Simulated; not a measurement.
The actinium ion Ac35+, 54 electrons, occupied as [Kr] 4d10 4f8 (the NIST ground configuration).

All-electron calculation, Dirac Kohn-Sham, PBE, spin-unpolarised, spherical densities, finite nucleus; open shells fill j = l - 1/2 first; Fermi nuclear charge, rms radius 5.6697 fm. Program: a radial shooting solver on a logarithmic mesh with Libxc functionals.

Energy parts (eV):
| part | energy |
|---|---|
| total | -683640.08 |
| kinetic | 825370.55 |
| electron-nucleus | -1684031.88 |
| Hartree | 185922.02 |
| exchange-correlation | -10900.79 |

Orbitals (lengths in bohr, moments of r in powers of bohr; r(max) is where P^2 peaks):
orbital  occ.  eigenvalue (eV)    r(max)      <r>      <r^2>
1s1/2       2        -108011.7  0.008617  0.01433  0.0002874
2s1/2       2        -20933.25   0.05104  0.05945   0.004255
2p1/2       2        -20226.42   0.03671  0.04831   0.002949
2p3/2       4        -16975.08   0.04526  0.05813   0.004117
3s1/2       2        -6133.253    0.1437   0.1542    0.02736
3p1/2       2        -5810.212    0.1332   0.1451    0.02464
3p3/2       4        -5062.962    0.1501   0.1625    0.03069
3d3/2       4        -4541.641    0.1158   0.1404    0.02311
3d5/2       6        -4387.165    0.1203   0.1456    0.02473
4s1/2       2        -2363.299    0.3160   0.3277     0.1212
4p1/2       2        -2218.200    0.3115   0.3251     0.1201
4p3/2       4        -2009.598    0.3424   0.3559     0.1436
4d3/2       4        -1776.223    0.3284   0.3486     0.1394
4d5/2       6        -1735.498    0.3370   0.3574     0.1463
4f5/2       6        -1437.530    0.2815   0.3349     0.1287
4f7/2       2        -1426.187    0.2850   0.3388     0.1315

The highest occupied level is 4f7/2 at -1426.2 eV. The density falls to 0.001 e/bohr^3 at r = 1.07 bohr. For comparison, the ionisation energy in NIST's Atomic Spectra Database is 1460 eV (theoretical). In exact Kohn-Sham theory the highest level is minus the ionisation energy, but local and semilocal functionals leave it too shallow, through self-interaction and a potential that decays too fast; potentials with the right tail come closer. Summed over all electrons, <r^2> = 4.026 bohr^2, which gives a Langevin (diamagnetic) susceptibility term of -3.19 x 10^-6 cm^3/mol. The electron density at the nucleus is 4.838e+06 e/bohr^3.

Beside tabulated values, note that spin-unpolarised runs miss the spin-polarisation part of the exchange energy of open shells.

The run behind this took 0.12 s of wall time on one thread (processor not recorded).
